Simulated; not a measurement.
C$_{2}$H$_{7}$FGaNO (`CC(F)[O][GaH][NH2]`) at its PBE0-D4/def2-TZVP geometry, where that method's forces vanish. Total charge 0; spin multiplicity 1.

```
atom    x (Å)    y (Å)    z (Å)
  C1   2.0084  -0.4010   0.4419
  C2   0.6564  -0.4457   1.1074
  F3   0.4760   0.7784   1.7768
  O4  -0.3800  -0.6417   0.2492
 Ga5  -1.0622   0.7114  -0.7369
  N6  -2.6601   0.2087  -1.4000
  H7   2.7966  -0.2439   1.1797
  H8   2.0383   0.4152  -0.2844
  H9   2.1888  -1.3434  -0.0773
 H10   0.6163  -1.2117   1.8920
 H11  -0.3337   2.0445  -1.0219
 H12  -3.2442   0.7896  -1.9744
 H13  -3.1006  -0.6604  -1.1520
```

(1) For each bond, give half the difference of the two atoms' forces along it (eV/Å; positive pushes the atoms apart) under PBE-D4, r2SCAN-D4, B3LYP-D4, ωB97M-V in def2-TZVPP. (An estimate is asked.)

Answers

(1) The calculation gave: 
```
   bond  length (Å)  PBE-D4  r2SCAN-D4  B3LYP-D4  ωB97M-V
  C1–C2       1.508   -0.09      -0.01      0.08     0.08
  C1–H7       1.091    0.09      -0.03     -0.06    -0.07
  C1–H8       1.093    0.11      -0.03     -0.06    -0.06
  C1–H9       1.091    0.09      -0.03     -0.06    -0.07
  C2–F3       1.407    0.53       0.33      0.38     0.19
  C2–O4       1.360    0.30       0.23      0.16     0.20
 C2–H10       1.097    0.08      -0.10     -0.22    -0.23
 O4–Ga5       1.808    0.23      -0.03      0.12     0.02
 Ga5–N6       1.802    0.06       0.01      0.15     0.07
Ga5–H11       1.546   -0.17      -0.15     -0.17    -0.16
 N6–H12       1.004    0.20       0.05     -0.04    -0.03
 N6–H13       1.005    0.19       0.03     -0.04    -0.03
```

B3LYP here is the variant with VWN-RPA as its local correlation; programs differ in this.

Program: an electronic-structure code.

Wall-clock times of runs on this molecule (13 atoms): r2SCAN-D4/def2-TZVPP single point, 4.4 s; B3LYP-D4/def2-TZVPP single point, 6.5 s; PBE-D4/def2-TZVPP single point, 6.5 s; PBE0-D4/def2-TZVPP single point, 7.5 s; PBE0-D4/def2-TZVP relaxation, 71 s; PBE0-D4/def2-TZVP vibrational analysis, 1.9 min. They ran on one NVIDIA H100 GPU, with 2 threads of AMD EPYC 7R13. The hosts and some GPUs were shared with other jobs. The program was a development build.
